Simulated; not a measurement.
Fractional charge and spin in the 6p shell of mendelevium: the spin-up occupation runs from 2 to 3 and the spin-down occupation from 2 to 3; the fullest corner is Md2+, [Hg] 5f(up 6.5, down 6.5) 6p(up 3, down 3). Method: scalar-relativistic Kohn-Sham, PBEsol, spin-polarised, spherical densities, point nucleus; computed with a radial shooting solver on a logarithmic mesh with Libxc functionals. Energy (eV) minus the two flat planes that join the four corners (they meet along the diagonal where the two added fractions sum to one electron); zero is where a piecewise linear energy would lie.

down \ up       2    2.25     2.5    2.75       3
2           0.000  -1.235  -1.642  -1.227   0.000
2.25       -1.235  -1.593  -1.133   0.139  -1.173
2.5        -1.642  -1.133   0.185  -1.082  -1.557
2.75       -1.227   0.139  -1.082  -1.513  -1.163
3           0.000  -1.173  -1.557  -1.163   0.000

Corners above the fullest one (they belong to Md3+ and the next ion): (up 3, down 2) 46.387 eV, (up 2, down 3) 46.387 eV, (up 2, down 2) 106.32 eV. With half an added electron in each spin the energy lies 0.185 eV from the planes, and with half an added electron in spin up alone -1.642 eV. The planes are only a guide here: the flat-plane condition holds for ground states with one frontier orbital, while this shell lies below other occupied shells, so the corners above the fullest one are inner-hole states and not the ground states of those ions.

Cost: 15 timed runs behind this took 0.41 to 0.44 s of wall time each (median 0.43 s), on one thread (processor not recorded).
